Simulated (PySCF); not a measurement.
The aim was a calculation of CH₅FGaN (SMILES [CH3][Ga]([NH2])[F]), singlet, geometry from GFN2-xTB (such geometries of metal compounds can be far from the true shape) with HF/6-31G, IEF-PCM(water) (PySCF).

Input for PySCF:
```python
from pyscf import gto, scf, solvent

mol = gto.Mole()
mol.atom = '''
    Ga    0.03537342    0.00674580    0.00771075
    F    -1.23015520   -1.14548341   -0.41278483
    C     0.02654510    1.74406023   -1.02867360
    H     0.61645176    1.63690592   -1.93858963
    H     0.44050867    2.54889997   -0.42401266
    H    -1.00428469    1.97172349   -1.30069390
    N     0.98886869   -0.64607856    1.43771325
    H     1.93985287   -0.35786521    1.62957783
    H     0.90094095   -1.64124482    1.61779719
'''
mol.basis = '6-31g'
mol.verbose = 4
mol.build()

mf = scf.RHF(mol)
mf = mf.PCM()
mf.with_solvent.method = 'IEF-PCM'
mf.with_solvent.eps = 'water'
mf.kernel()
```

Output, abridged:

```
[INPUT]  8 H      1.939852870000  -0.357865210000   1.629577830000 AA    3.665790646252  -0.676267236410   3.079455797363 Bohr   0.0
[INPUT]  9 H      0.900940950000  -1.641244820000   1.617797190000 AA    1.702531649905  -3.101503213161   3.057193614191 Bohr   0.0

nuclear repulsion = 282.518997943807
number of shells = 36
number of NR pGTOs = 176
number of NR cGTOs = 64
basis = 6-31g
ecp = {}

******** <class 'pyscf.solvent._attach_solvent.PCMRHF'> ********
method = PCMRHF
initial guess = minao
damping factor = 0
level_shift factor = 0
DIIS = <class 'pyscf.scf.diis.CDIIS'>
diis_start_cycle = 1
diis_space = 8
diis_damp = 0
SCF conv_tol = 1e-09
SCF conv_tol_grad = None
SCF max_cycles = 50
direct_scf = True
direct_scf_tol = 1e-13
******** <class 'pyscf.solvent.pcm.PCM'> (In testing) ********

WARN: PCM is an experimental feature. It is still in testing.
Features and APIs may be changed in the future.

lebedev_order = 29 (302 grids per sphere)
eps = water
frozen = False
Set gradient conv threshold to 3.16228e-05
Initial guess from minao.
Traceback (most recent call last):
  File "input.py", line 23, in <module>
  File "<string>", line 2, in kernel
  File "site-packages/pyscf/scf/hf.py", line 2099, in scf
  File "site-packages/pyscf/scf/hf.py", line 132, in kernel
  File "site-packages/pyscf/solvent/_attach_solvent.py", line 88, in get_veff
  File "site-packages/pyscf/solvent/ddcosmo.py", line 764, in kernel
  File "site-packages/pyscf/solvent/pcm.py", line 470, in _get_vind
  File "site-packages/pyscf/solvent/pcm.py", line 433, in build
TypeError: unsupported operand type(s) for -: 'str' and 'float'
```

Q: What went wrong, and how is it mended?

A: Eps was given the solvent's name. The program stops before any SCF cycle: `TypeError: unsupported operand type(s) for -: 'str' and 'float'`. Mend: 78.3553.
```diff
 mf.with_solvent.method = 'IEF-PCM'
-mf.with_solvent.eps = 'water'
+mf.with_solvent.eps = 78.3553
 mf.kernel()
```
The mended run converges to -2117.63614 Eh.
